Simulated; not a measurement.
Geometry optimisation, DFT PBE, scalar-relativistic, plane waves, PAW.

input.yaml

```yaml
crystal:
  lattice:
    - [9.864, 0.0, 0.0]
    - [-4.932, 8.542475, 0.0]
    - [0.0, 0.0, 11.0]
  atoms:
    - { symbol: C, position: [0.0, 0.0, 0.09090909] }
    - { symbol: C, position: [0.16666666, 0.08333333, 0.09090909] }
    - { symbol: C, position: [-1.0e-08, 0.24999999, 0.09090909] }
    - { symbol: C, position: [0.16666666, 0.33333332, 0.09090909] }
    - { symbol: C, position: [-1.0e-08, 0.49999998, 0.09090909] }
    - { symbol: C, position: [0.16666665, 0.5833333, 0.09090909] }
    - { symbol: C, position: [-2.0e-08, 0.74999996, 0.09090909] }
    - { symbol: C, position: [0.16666665, 0.83333329, 0.09090909] }
    - { symbol: C, position: [0.25, 0.0, 0.09090909] }
    - { symbol: C, position: [0.41666666, 0.08333333, 0.09090909] }
    - { symbol: C, position: [0.24999999, 0.24999999, 0.09090909] }
    - { symbol: C, position: [0.41666666, 0.33333332, 0.09090909] }
    - { symbol: C, position: [0.24999999, 0.49999998, 0.09090909] }
    - { symbol: C, position: [0.41666665, 0.5833333, 0.09090909] }
    - { symbol: C, position: [0.24999998, 0.74999996, 0.09090909] }
    - { symbol: C, position: [0.41666665, 0.83333329, 0.09090909] }
    - { symbol: C, position: [0.5, 0.0, 0.09090909] }
    - { symbol: C, position: [0.66666666, 0.08333333, 0.09090909] }
    - { symbol: C, position: [0.49999999, 0.24999999, 0.09090909] }
    - { symbol: C, position: [0.66666666, 0.33333332, 0.09090909] }
    - { symbol: C, position: [0.49999999, 0.49999998, 0.09090909] }
    - { symbol: C, position: [0.66666665, 0.5833333, 0.09090909] }
    - { symbol: C, position: [0.49999998, 0.74999996, 0.09090909] }
    - { symbol: C, position: [0.66666665, 0.83333329, 0.09090909] }
    - { symbol: C, position: [0.75, 0.0, 0.09090909] }
    - { symbol: C, position: [0.91666666, 0.08333333, 0.09090909] }
    - { symbol: C, position: [0.74999999, 0.24999999, 0.09090909] }
    - { symbol: C, position: [0.91666666, 0.33333332, 0.09090909] }
    - { symbol: C, position: [0.74999999, 0.49999998, 0.09090909] }
    - { symbol: C, position: [0.91666665, 0.5833333, 0.09090909] }
    - { symbol: C, position: [0.74999998, 0.74999996, 0.09090909] }
    - { symbol: C, position: [0.91666665, 0.83333329, 0.09090909] }
    - { symbol: S, position: [0.02777776, 0.88888885, 0.23454545] }
    - { symbol: H, position: [0.19444441, 1.22222216, 0.18] }
    - { symbol: H, position: [0.139409, 1.0377044, 0.27090909] }
basis:
  ecutwfc: 420.0
kpoints:
  mp_grid: { grid: [2, 2, 1] }
hamiltonian:
  xc: pbe
scf:
  occupations: { method: gaussian, width: 0.05 }
  lower_state_search: "off"
relax:
  f_tol: 0.03
  max_steps: 60
  adjacent_minimum: "off"
```

Command:

```bash
$ dft run input.yaml --threads 2 --pin off --max-ram 5120MiB --backend cpu --events-out ev --progress --plain --runs-dir out
```

Q: Where does it end, and by what steps?

A: The forces met the threshold. The force dipped under the threshold on the way, but the program's further checks kept it going. Limits of this set-up: coarse k mesh, slab without dipole correction, no dispersion correction for a molecule that may bind weakly. After 36 steps the energy has fallen by 10.202 eV; S33 moved furthest, 3.36 Å. The start is strongly strained (largest force component 11 eV/Å), so its close contacts needn't be bonds. Parted: C1–S33, C7–S33, C11–H34, C32–S33. Joined: S33–H34.

| step | energy less start (eV) | largest force component (eV/Å) | accepted |
| --- | --- | --- | --- |
| 0 | 0.0000 | 10.675 | yes |
| 2 | -4.5697 | 4.614 | yes |
| 4 | -6.2217 | 1.370 | yes |
| 6 | -6.7731 | 1.114 | yes |
| 8 | -7.0356 | 0.433 | yes |
| 10 | -7.1121 | 0.115 | yes |
| 12 | -7.1555 | 0.609 | yes |
| 14 | -7.2372 | 0.266 | yes |
| 16 | -7.3304 | 0.455 | yes |
| 18 | -7.4737 | 0.566 | yes |
| 20 | -7.7518 | 0.880 | yes |
| 22 | -8.3654 | 1.966 | yes |
| 24 | -9.7082 | 1.672 | yes |
| 26 | -10.0975 | 0.358 | yes |
| 28 | -10.1832 | 0.108 | yes |
| 30 | -10.1998 | 0.029 | yes |
| 32 | -10.2011 | 0.046 | yes |
| 34 | -10.2017 | 0.042 | yes |
| 36 | -10.2019 | 0.030 | yes |

```xyz
35
Lattice="9.8640 0.0000 0.0000 -4.9320 8.5425 0.0000 0.0000 0.0000 11.0000" Properties=species:S:1:pos:R:3
C 0.026 -0.062 0.806
C 1.259 0.649 0.807
C -1.207 2.073 0.807
C 0.026 2.785 0.808
C -2.440 4.209 0.807
C -1.207 4.921 0.807
C -3.673 6.344 0.807
C -2.440 7.056 0.807
C 2.492 -0.062 0.807
C 3.725 0.650 0.807
C 1.259 2.073 0.809
C 2.492 2.785 0.808
C 0.026 4.209 0.808
C 1.259 4.921 0.808
C -1.207 6.345 0.807
C 0.026 7.056 0.807
C 4.958 -0.062 0.807
C 6.191 0.650 0.807
C 3.725 2.073 0.808
C 4.958 2.785 0.807
C 2.492 4.209 0.808
C 3.725 4.921 0.807
C 1.259 6.345 0.807
C 2.492 7.057 0.806
C 7.424 -0.062 0.806
C 8.657 0.649 0.806
C 6.191 2.073 0.807
C 7.424 2.785 0.807
C 4.958 4.209 0.807
C 6.191 4.921 0.807
C 3.725 6.345 0.807
C 4.958 7.056 0.806
S -4.660 9.847 5.010
H -4.229 10.314 3.815
H -3.906 8.732 4.887
```

Time of the run: 3.2 min on 2 threads of Intel(R) Xeon(R) Platinum 8488C (Sapphire Rapids) (shared host), peak memory 1.6 GiB.
